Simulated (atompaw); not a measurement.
## PBE PAW (atompaw) dataset for nickel (Ni), non-relativistic all-electron reference.

```json
{
 "Element": "nickel (Ni)",
 "Generator": "atompaw 4.2.0.5",
 "Type": "PAW",
 "Functional": "PBE",
 "Relativity": "non-relativistic",
 "Frozen core": "[Ne] 3s2",
 "Valence charge": "16",
 "Reference configuration": "3p6 3d8 4s1 4p1",
 "Partial waves": "4s (bound): rc 1.70 bohr; 4s channel at 1.5 Ry: rc 1.70 bohr; 3p (bound): rc 0.90 bohr; 4p (bound): rc 1.50 bohr; 3d (bound): rc 0.75 bohr; 3d channel at 1.9 Ry: rc 1.70 bohr",
 "Local potential": "vpsmatchnc scheme with l = 3 at 0.5 Ry, radius 1.60 bohr",
 "Core correction": "smooth core density matched at 1.05 bohr",
 "Augmentation charge": "sinc compensation charge, radius 1.55 bohr; PAW radius 1.70 bohr; waves and projectors: custom rrkj vanderbiltortho"
}
```

All-electron outer shells of the reference configuration (PBE, non-relativistic, ld1.x):

```json
{"shell": "3s", "level (eV)": "-109.98", "outermost node (bohr)": "0.30", "outermost maximum (bohr)": "0.65"}
{"shell": "3p", "level (eV)": "-72.64", "outermost node (bohr)": "0.27", "outermost maximum (bohr)": "0.65"}
{"shell": "3d", "level (eV)": "-11.10", "outermost node (bohr)": "–", "outermost maximum (bohr)": "0.63"}
{"shell": "4s", "level (eV)": "-6.71", "outermost node (bohr)": "0.93", "outermost maximum (bohr)": "2.24"}
{"shell": "4p", "level (eV)": "-2.12", "outermost node (bohr)": "1.01", "outermost maximum (bohr)": "3.02"}
```

Task: Does this generation succeed?

Result: No. atompaw 4.2.0.5 stopped with "atompaw: The overlap operator has at least one negative eigenvalue!": the overlap operator built from these waves and projectors is not positive definite.

Timing: the atompaw run behind this lasted 0.4 s of wall time on one thread (processor not recorded).
